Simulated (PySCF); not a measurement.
## Telling isomers of C8H12F2 apart by NMR

- shieldings: GIAO PBE0/pcSseg-1
- coordinates at the GFN2-xTB level
- code: PySCF 2.14
- a single conformation, rapidly exchanging positions averaged, non-relativistic, gas phase

Chemical shifts δ = σref − σ; ¹H and ¹³C against TMS, all at this level. Splittings of carbon signals by F and P are missing where no couplings were computed. Where no couplings were computed, multiplicities follow the n + 1 count of equivalent neighbours, and m marks all less simple cases (inequivalent or close neighbours, rings, F or P nearby). Shifts are as computed. Against solution values, carbons near 30 ppm lie about +3 ppm off and those near 130 ppm about +5 ppm. Of 1309 compounds with measured shifts, 239 miss one by over three times the rms of a fit or turn the order of signals round; such compounds aren't used in these exercises.

(1) Tabulate the signals of `CC(C)(C)C1=CC(F)(F)C1`, `C=C(C)[C@@H](C)[C@H]1[C@H](F)[C@@H]1F` and their relative energies.

(2) What is the quickest way to tell CC(C)(C)C1=CC(F)(F)C1 from C=C(C)[C@@H](C)[C@H]1[C@H](F)[C@@H]1F?

Answers

(1) 
```tsv
SMILES	carbon types	δC	δH	E rel. (kcal/mol)
CC(C)(C)C1=CC(F)(F)C1	3×C 1×CH 1×CH2 3×CH3	175.3, 132.6, 121.3, 46.9, 35.7, 28.6	6.03 (m, 1H), 3.00 (m, 2H), 1.18 (s, 9H)	0.0
C=C(C)[C@@H](C)[C@H]1[C@H](F)[C@@H]1F	1×C 4×CH 1×CH2 2×CH3	158.0, 117.8, 79.8, 76.3, 46.7, 31.4, 22.0, 19.9	5.10 (m, 1H), 4.95 (m, 1H), 4.10 (m, 1H), 4.06 (m, 1H), 1.99 (s, 3H), 1.41 (m, 1H), 1.32 (m, 3H), 1.23 (m, 1H)	21.2
```

Energies are electronic energies at PBE0/pcSseg-1 on these geometries, without zero-point or thermal terms, each for the one conformer computed, which needn't be the lowest.

(2) Count the carbon signals: 6 against 8. The first has an allylic sp3 CH2 at 46.9 ppm, the second a terminal =CH2 carbon at 117.8 ppm. Their most deshielded carbons lie at 175.3 and 158.0 ppm. In the proton spectra the most deshielded non-exchanging signals are 6.03 (m, 1H) and 5.10 (m, 1H).

Run times: of two timed runs behind this (PBE0/pcSseg-1 NMR shielding; inputs of 22 atoms), the shorter needed 49 s of wall time and the longer 1.7 min, on one thread of Arm Neoverse N1 or Arm Neoverse V1. The hosts were shared with other jobs.
